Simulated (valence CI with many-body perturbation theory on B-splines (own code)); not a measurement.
## E1 transitions of Bh4+

Level of theory: valence CI with perturbative core correlation (CI+MBPT): three valence electrons over a frozen Dirac-Fock core [Rn] 5f14, radial functions for each j: 7 s, 7 p, 8 d, 6 f, 4 g, 1 h, with the one-electron correlation potential Σ1 (screened to all orders), the two-electron term Σ2, the three-electron term Σ3, Breit, model QED; selected single and double excitations, second order for the rest, scaled by the run's own slope (own B-spline code, finite nucleus).

No measured spectrum was set against this ion. As an estimate, terms of the open shell hold to 2 to 4 % of their energy, and close levels can change places; different configurations can be misplaced against each other by 1,000 to 8,000 cm⁻¹. The list stops below the first excitations out of the core.

Lines 1 to 50 of 600 in falling wavelength, among levels below 26.652 eV, chosen from the strongest by gf and those to the six lowest levels. Wavelengths and rates use the calculated energies, so an error of 2000 cm⁻¹ moves a line at 2170 nm by 43 % and its rate by three times that or more. Electric multipoles are in the length gauge, E1 and E2 with the static RPA response of the core. Weak lines are less certain than strong ones. Lines between different terms over intervals too small for the method are left out, as are lines whose strength nearly cancels. Where a level lies close to another of its J and parity, the split of strength between their lines is uncertain. The highest levels of a list are the least certain.

Levels are named by their leading jj configuration (3d3/2^4 stands for four electrons in 3d with j = 3/2), which in mixed levels can hold well under half, so a name can repeat and another be missing. Letters in brackets count levels of one name in rising energy.

```tsv
λ vac (nm)	Upper	Lower	A (s⁻¹)	log gf	Branch %
2170	(6d3/2^2 6f5/2) J=7/2	(6d3/2^2 7d3/2) J=5/2	4.39e+05	-0.61	0.0
2071	(6d3/2^2 6f5/2) J=9/2	(6d3/2^2 7d3/2) J=7/2	7.67e+05	-0.31	0.1
200.8	(6d3/2 7s 7p1/2) J=5/2	(6d3/2 7s^2) J=3/2	3.95e+07	-0.84	2.2
195.1	(6d5/2^2 7p1/2) J=5/2	(6d5/2^2 7s) J=3/2	6.48e+07	-0.65	3.3
191.3	(6d3/2 6d5/2 7p1/2) J=3/2 [b]	(6d3/2 6d5/2 7s) J=1/2	5.43e+07	-0.92	2.3
189.1	(6d3/2 7s 7p1/2) J=3/2 [b]	(6d3/2 7s^2) J=3/2	3.62e+07	-1.11	1.4
188.7	(6d3/2 6d5/2 7p1/2) J=7/2 [a]	(6d3/2 6d5/2 7s) J=5/2 [c]	5.07e+07	-0.66	3.7
184.0	(6d5/2 7s 7p1/2) J=7/2	(6d5/2 7s^2) J=5/2	4.74e+07	-0.72	2.2
178.2	(6d3/2 6d5/2 7p1/2) J=9/2	(6d3/2 6d5/2 7s) J=7/2 [b]	1.18e+08	-0.25	6.9
171.8	(6d5/2^2 7p1/2) J=1/2	(6d5/2^2 7s) J=1/2	2.25e+08	-0.70	8.3
170.1	(6d3/2 6d5/2 7p1/2) J=7/2 [b]	(6d3/2 6d5/2 7s) J=7/2 [b]	9.56e+07	-0.48	4.1
168.2	(6d5/2^2 7p1/2) J=7/2	(6d5/2^2 7s) J=7/2	8.55e+07	-0.54	3.4
168.2	(6d3/2 6d5/2 7p1/2) J=5/2 [b]	(6d3/2 6d5/2 7s) J=3/2 [c]	9.09e+07	-0.64	4.7
163.8	(6d5/2^2 7p1/2) J=9/2	(6d5/2^2 7s) J=7/2	2.03e+08	-0.09	9.8
162.3	(6d3/2^2 7p1/2) J=5/2	(6d3/2^2 7s) J=5/2	1.84e+08	-0.36	21.2
161.8	(6d5/2^2 7p1/2) J=5/2	(6d5/2^2 7s) J=5/2 [b]	4.69e+07	-0.96	2.4
160.7	(6d5/2^2 7p1/2) J=3/2	(6d5/2^2 7s) J=5/2 [b]	1.37e+08	-0.67	5.2
160.7	(6d3/2 6d5/2 7p1/2) J=3/2 [a]	(6d3/2 6d5/2 7s) J=5/2 [b]	1.56e+08	-0.62	9.2
157.0	(6d3/2^2 7p1/2) J=5/2	(6d3/2^2 7s) J=3/2	3.25e+08	-0.14	37.5
156.9	(6d3/2 6d5/2 7p1/2) J=9/2	(6d5/2^3) J=9/2	3.49e+07	-0.89	2.1
156.9	(6d5/2 7s 7p1/2) J=5/2 [b]	(6d5/2 7s^2) J=5/2	1.23e+08	-0.56	5.3
156.8	(6d3/2^2 7p1/2) J=1/2	(6d3/2^2 7s) J=1/2	3.43e+08	-0.60	17.1
153.5	(6d3/2 6d5/2 7p1/2) J=5/2 [b]	(6d3/2 6d5/2 7s) J=5/2 [b]	7.47e+07	-0.80	3.9
151.7	(6d3/2 6d5/2 7p1/2) J=5/2 [b]	(6d3/2 6d5/2 7s) J=3/2 [b]	4.48e+07	-1.03	2.3
151.6	(6d3/2 6d5/2 7p1/2) J=7/2 [a]	(6d3/2 6d5/2^2) J=5/2	5.09e+07	-0.85	3.7
151.4	(6d5/2^2 7p1/2) J=7/2	(6d5/2^2 7s) J=9/2	2.99e+08	-0.08	11.7
150.8	(6d3/2 6d5/2 7p1/2) J=1/2	(6d3/2 6d5/2 7s) J=3/2 [b]	2.41e+08	-0.79	11.1
150.7	(6d3/2 6d5/2 7p1/2) J=7/2 [b]	(6d5/2^3) J=9/2	9.14e+07	-0.60	3.9
150.5	(6d3/2^2 7d5/2) J=3/2	(6d3/2^2 7p3/2) J=3/2 [b]	1.25e+08	-0.77	4.2
149.3	(6d3/2 6d5/2 7p1/2) J=7/2 [a]	(6d3/2 6d5/2 7s) J=5/2 [a]	1.35e+08	-0.44	9.9
147.9	(6d5/2^2 7p1/2) J=9/2	(6d5/2^2 7s) J=9/2	2.89e+08	-0.02	13.9
147.6	(6d3/2 6d5/2 7p1/2) J=5/2 [a]	(6d3/2 6d5/2 7s) J=5/2 [a]	1.40e+08	-0.56	7.9
147.2	(6d3/2 6d5/2 7p1/2) J=7/2 [a]	(6d3/2 6d5/2 7s) J=7/2 [a]	3.09e+08	-0.09	22.8
146.2	(6d3/2^2 7p1/2) J=5/2	(6d3/2^2 6d5/2) J=7/2	2.27e+06	-2.36	0.3
145.5	(6d3/2 6d5/2 7p1/2) J=5/2 [a]	(6d3/2 6d5/2 7s) J=7/2 [a]	3.81e+08	-0.14	21.4
144.9	(6d3/2^2 7p1/2) J=3/2	(6d3/2^2 7s) J=5/2	4.10e+08	-0.29	20.3
144.1	(6d3/2 6d5/2 7p1/2) J=9/2	(6d3/2 6d5/2 7s) J=9/2	3.10e+08	-0.02	18.3
143.3	(6d3/2 6d5/2 7p1/2) J=1/2	(6d3/2 6d5/2 7s) J=3/2 [a]	2.51e+08	-0.81	11.5
142.1	(6d3/2^2 7p1/2) J=5/2	(6d3/2^2 6d5/2) J=3/2	4.93e+07	-1.05	5.7
141.8	(6d3/2 6d5/2 7p1/2) J=3/2 [b]	(6d3/2 6d5/2 7s) J=3/2 [b]	2.45e+08	-0.53	10.5
141.8	(6d3/2^2 7p1/2) J=1/2	(6d3/2 6d5/2^2) J=1/2	1.31e+08	-1.10	6.5
140.7	(6d3/2 6d5/2 7p1/2) J=3/2 [a]	(6d3/2 6d5/2^2) J=5/2	6.42e+07	-1.12	3.8
140.6	(6d3/2 7p1/2^2) J=3/2	(6d3/2 7s 7p1/2) J=3/2 [b]	6.01e+08	-0.15	20.4
140.6	(6d3/2^2 7p1/2) J=3/2	(6d3/2^2 7s) J=3/2	1.65e+08	-0.71	8.2
140.1	(6d3/2 6d5/2 7p1/2) J=9/2	(6d3/2 6d5/2^2) J=7/2 [b]	1.67e+08	-0.31	9.8
139.4	(6d5/2^2 7p1/2) J=5/2	(6d5/2^2 7s) J=5/2 [a]	2.10e+08	-0.44	10.7
139.3	(6d3/2^2 8s) J=3/2	(6d3/2^2 7p3/2) J=1/2	4.19e+08	-0.31	9.9
138.9	(6d5/2^2 7p1/2) J=7/2	(6d3/2 6d5/2 7s) J=7/2 [b]	1.03e+08	-0.62	4.0
138.8	(6d3/2 6d5/2 7p1/2) J=7/2 [b]	(6d3/2 6d5/2 7s) J=9/2	3.78e+08	-0.06	16.1
138.8	(6d3/2 6d5/2 7p1/2) J=3/2 [a]	(6d3/2 6d5/2 7s) J=5/2 [a]	1.33e+08	-0.81	7.9
```

Cost: the calculation behind this took 1.8 min of wall time on one thread of Intel Xeon at 2.3 GHz. The host was shared, so the time is rough.
